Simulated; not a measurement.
Gas-phase electronic energies from the program, PBE0-D4/def2-TZVP geometries. CCSD(T)/CBS adds triple-zeta CCSD(T) − MP2 to the extrapolated MP2 energy (def2 sets, frozen cores). Functionals use def2-TZVPP. B3LYP here is the variant with VWN-RPA as its local correlation; programs differ in this. For Se outer-core shells are correlated without core-valence functions, which leaves a few kJ/mol of doubt a bond. Scalar relativity is left out up to krypton. Each species was taken in one conformer, which may not be the lowest.

`NC([SiH3])[SeH]` + `CC(O)F` → `CC(O)(F)[SeH]` + `NC[SiH3]`  (formal exchange of groups at the Se–C bond)

Q: Is it downhill or uphill in electronic energy at CCSD(T)/CBS, and by how much? (Best estimate.)

A: the program gave: Nearly level: ΔE = +2.7 kJ/mol.

Q: What do these levels give: r2SCAN-D4, B3LYP-D4, ωB97X-V, B2PLYP, B3LYP, HF/def2-TZVPP, MP2/def2-TZVPP, SCS-MP2/def2-TZVPP, CCSD/def2-TZVPP, HF/def2-QZVPP, HF/CBS(def2), MP2/CBS(def2)? (Estimate.)

A: Computed: r2SCAN-D4 -3.6, B3LYP-D4 1.8, ωB97X-V -1.0, B2PLYP 1.5, B3LYP -0.3, HF/def2-TZVPP 4.7, MP2/def2-TZVPP 3.8, SCS-MP2/def2-TZVPP 4.1, CCSD/def2-TZVPP 3.4, HF/def2-QZVPP 4.9, HF/CBS(def2) 4.9, MP2/CBS(def2) 3.7 kJ/mol.

Largest T1 diagnostic among the species: 0.011.

Wall times of runs on species here (9 to 11 atoms): PBE0-D4/def2-TZVPP single point (4 runs), 1.9 to 10 s each; CCSD(T)/def2-TZVPP single point (4 runs), 38 s to 3.7 min each. They ran on 2 to 4 threads of various Arm Neoverse and Intel Xeon processors. The hosts were shared with other jobs. The program was a development build.
